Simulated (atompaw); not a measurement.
# uranium: PAW (atompaw) pseudisation with LDA (PW92), scalar-relativistic reference atom.

uranium, PAW, made with atompaw 4.2.0.5 (LDA (PW92), scalar-relativistic). Core [Xe] 4f14 5d10, reference 5f3 6s2 6p6 6d1 7s1.5 7p0.5. Waves: 6s (bound); 7s (bound); 6p (bound); 7p (bound); 6d (bound); 6d channel at 0.25 Ry; 5f (bound); 5f channel at 1.23 Ry. Local part: bessel scheme, radius 2.20 bohr. Core correction: smooth core density matched at 1.50 bohr. Augmentation charge: besselshape compensation charge, radius 2.90 bohr; PAW radius 3.00 bohr; waves and projectors: bloechl.

* Cutoffs needed: 25 Ry and 35 Ry (the cutoffs (Ry, on a coarse ladder) from which the occupation-weighted sum of valence levels, in a spherical-Bessel basis at the reference potential, stays within 10 and 1 mRy of its value at 400 Ry)
* Ghost test: no extra level below or beside the all-electron valence levels (s, p, d, f tested) (spherical-Bessel basis up to 400 Ry, 20 bohr box)
* Lowest eigenvalue of the overlap operator: 0.01 (d channel)
* Overlap eigenvalues printed by atompaw (projector basis): 0.0126, 0.271, 0.74, 1.7, 2.09, 2.18, 7.49, 13.6
* Share of each valence orbital outside the PAW sphere: 6s 1 %, 7s 77 %, 6p 4 %, 7p 95 %, 6d 48 %, 5f 5 %

Cost: the atompaw run behind this took 23 s on one thread (processor not recorded).
